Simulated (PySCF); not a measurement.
Ga(F)(Me)(OMe) (C2H6FGaO), SMILES [O]([Ga]([F])[CH3])C. Atoms are numbered in the order given.

```xyz
11

Ga     0.0521     0.3582     0.0000
F      1.4165     1.4668     0.0000
C     -1.7879     1.0233     0.0000
H     -2.5122     0.1970     0.0000
H     -1.9470     1.6479     0.8918
H     -1.9470     1.6479    -0.8918
O      0.6291    -1.3276     0.0000
C     -0.1780    -2.4773     0.0000
H      0.0345    -3.0959     0.8913
H      0.0345    -3.0959    -0.8913
H     -1.2655    -2.2612     0.0000
```
Charge 0, spin multiplicity 1.

Geometry optimised at B3LYP-D3(BJ)/def2-SVP. The structure was generated by enumeration; whether it is a known compound was not checked. One conformer was computed; it need not be the lowest.

The numbers are results of CAM-B3LYP/def2-TZVP in PySCF, not measurements.

ESP charges are fitted to the potential on shells at 1.4 to 2.0 van der Waals radii. Atomic charges (e):

```csv
atom,meta-Löwdin,ESP fit,IAO,Löwdin
Ga1,1.03,1.13,1.18,0.25
F2,-0.51,-0.49,-0.54,-0.13
C3,-0.57,-0.83,-0.74,-0.48
H4,0.13,0.20,0.16,0.13
H5,0.14,0.20,0.17,0.14
H6,0.14,0.20,0.17,0.14
O7,-0.57,-0.56,-0.61,0.01
C8,-0.09,0.00,-0.17,-0.38
H9,0.11,0.07,0.13,0.11
H10,0.11,0.07,0.13,0.11
H11,0.08,0.01,0.10,0.10
```
